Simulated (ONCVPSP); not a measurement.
Ra (Z = 88): ONCV pseudisation with LDA (Perdew-Zunger), scalar-relativistic reference atom.

ONCVPSP 4.0.1 input, shortened (lines: element, Z, core and valence counts, functional; n l f; lmax; l rc ep ncon nbas qcut; lloc lpopt rc5 dvloc0; l nproj debl; icmod fcfact rcfact), LDA (Perdew-Zunger), scalar-relativistic:

```
  Ra 88.00   15    1        3      upf
    1    0    2.00
    2    0    2.00
    2    1    6.00
    3    0    2.00
    3    1    6.00
    3    2   10.00
    4    0    2.00
    4    1    6.00
    4    2   10.00
    4    3   14.00
    5    0    2.00
    5    1    6.00
    5    2   10.00
    6    0    2.00
    6    1    6.00
    7    0    2.00
    2
    0    4.00    0.00    4    9    1.40
    1    4.35    0.03    4    8    1.90
    2    3.60    0.07    4    7    2.90
    4    5    3.30    2.00
    0    3    0.30
    1    1    1.40
    2    1    2.10
    2    0.70    0.80
```

In the p channel the program set the typed energies aside and used 0.050 Ha. In the d channel the program set the typed energies aside and used 0.050 Ha.

All-electron outer shells of the reference configuration (LDA (Perdew-Zunger), scalar-relativistic, ld1.x):

| shell | level (eV) | outermost node (bohr) | outermost maximum (bohr) |
| --- | --- | --- | --- |
| 7s | -3.42 | 1.99 | 4.00 |

Calculated quality:

```json
{
  "Cutoffs needed": "1.7 Ha and 11 Ha (the cutoffs (Ha) at which the residual kinetic energy of the hardest occupied pseudo-wave falls to 1 and 0.1 mHa per electron)",
  "Ghost test": "ghosts flagged at negative energy: s at -535.8 eV; GHOST(+) flagged for s at 37.1 eV, s at 118.5 eV, s at 213.4 eV, s at 315.9 eV; a true bound ghost makes a file unfit for plane-wave use",
  "Largest excitation error": "-73 meV (all-electron minus pseudo) for 7s0 7p1, out of 4 test configurations",
  "rms error of d²Exc/dni dnj": "7.70 mHa without and 0.72 mHa with the model core"
}
```

Generation and tests took about 5.7 s on one core of a shared server CPU.
